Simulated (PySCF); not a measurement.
These 2 structures share the formula C7H9F. Level of theory: PBE0-D3(BJ)/def2-SVP geometry optimisation, gas phase (PySCF). Energies are electronic, without zero-point or thermal terms, for one conformer each. No frequencies were run at this level. Point groups hold within 0.08 Å.

**Question.** Rank from lowest to highest electronic energy at this level (kJ/mol).
A. `[CH3:1][CH2:2][C:3]1=[CH:4][CH2:5][C:6]([F:7])=[CH:8]1` with C1–C2–C3–C4 -114°
B. `[CH2:1]=[C:2]1[CH2:3][C@@H:4]([F:5])/[C:6]1=[CH:7]/[CH3:8]` with C1–C2–C3–C4 -162°, C2–C3–C4–F5 -131°, C3–C4–C6–C7 -158°, C1–C2–C6–C4 161°

**Answer.** A (0.0), B (97.7).

As drawn, the higher has a four-membered ring, which the lower lacks.

```tsv
SMILES	E (Eh)	E rel (kJ/mol)	dipole (D)	point group	A, B, C (MHz)
CCC1=CCC(F)=C1	-371.29071	0.0	1.16	C1	4522, 1240, 1041
C=C1C[C@@H](F)/C1=C/C	-371.25349	97.7	1.45	C1	2591, 1839, 1128
```

Run times: of two timed runs behind this (PBE0-D3(BJ)/def2-SVP geometry optimisation; inputs of 17 atoms), the shorter needed 49 s of wall time and the longer 3.6 min, on one thread of Arm Neoverse V2 (where recorded). Some hosts were shared, so the times are rough.
